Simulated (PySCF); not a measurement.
**What settings do to a single point of [Ra(NH3)6]2+**

The sound run of [Ra(NH3)6]2+ (singlet) uses PySCF 2.14.0, RKS r2SCAN, Ra CRENBL with ECP78, N def2-SVP, H def2-SVP; non-relativistic Hamiltonian with scalar-relativistic core potentials where named; density fitting; no spin-orbit coupling, grid (50, 194), threshold 1e-8 Eh and 55 cycles, at the relaxed geometry:

```xyz
25

Ra    0.0000    0.0000    0.0000
N     0.0031    0.0049    3.0498
H     0.8079    0.4704    3.4828
H    -0.8011    0.4694    3.4850
H     0.0043   -0.9235    3.4855
N    -0.0031   -0.0049   -3.0498
H     0.8011   -0.4694   -3.4850
H    -0.8079   -0.4704   -3.4828
H    -0.0043    0.9235   -3.4855
N     3.0496   -0.0011    0.0011
H     3.4840   -0.4649    0.8062
H     3.4864   -0.4641   -0.8030
H     3.4819    0.9289    0.0018
N     0.0012    3.0496    0.0037
H     0.4563    3.4822    0.8146
H     0.4728    3.4880   -0.7945
H    -0.9288    3.4819   -0.0040
N    -3.0496    0.0011   -0.0011
H    -3.4864    0.4641    0.8030
H    -3.4840    0.4649   -0.8062
H    -3.4819   -0.9289   -0.0018
N    -0.0012   -3.0496   -0.0037
H    -0.4728   -3.4880    0.7945
H    -0.4563   -3.4822   -0.8146
H     0.9288   -3.4819    0.0040
```

There Ra1 has a Mulliken charge of 1.17 e and the dipole about the centre of mass is 0.00 D. Each run below changes one thing and starts from free metal ions and neutral atoms unless it says otherwise; with 55 cycles, smearing, a level shift and second-order steps follow where DIIS fails, and their cycles count. Energy shifts count from the sound run.

```csv
change,outcome,cycles,energy shift (eV),largest force component (eV/Å),charge on Ra1 (e),dipole about the centre of mass (D)
"grid (15, 26)",converged,8,-8.34,11.82,1.51,0.00
```

(1) One further run converged with energy shift (eV) 1.96, largest force component (eV/Å) 3.06, charge on Ra1 (e) 1.19, dipole about the centre of mass (D) 0.00. Which change was it?
A. threshold 1e-06
B. spin (2S) set to 12, limit 69 cycles
C. all coordinates × 0.94

(2) And the other changes listed?

Unsound on purpose, so not properties of the compound: grid (15, 26).

Forces carry noise of the integration grid, about 0.01 to 0.03 eV/Å.

No frequency check is given that shows the relaxed geometry to be a minimum.

## Answers

(1) C.

(2) 
| change | outcome | cycles | energy shift (eV) | largest force component (eV/Å) | charge on Ra1 (e) | dipole about the centre of mass (D) |
| --- | --- | --- | --- | --- | --- | --- |
| threshold 1e-06 | converged | 6 | 0.0000 | 0.00 | 1.17 | 0.00 |
| spin (2S) set to 12, limit 69 cycles | not converged | 69 | – | – | – | – |

Time and hardware: 6 timed runs behind this (inputs of 25 atoms; 1 unconverged or failed) lasted 7.4 s to 2.7 min of wall time each (median 24 s), on 4 threads of Arm Neoverse V1. The hosts were shared, so the times are rough.
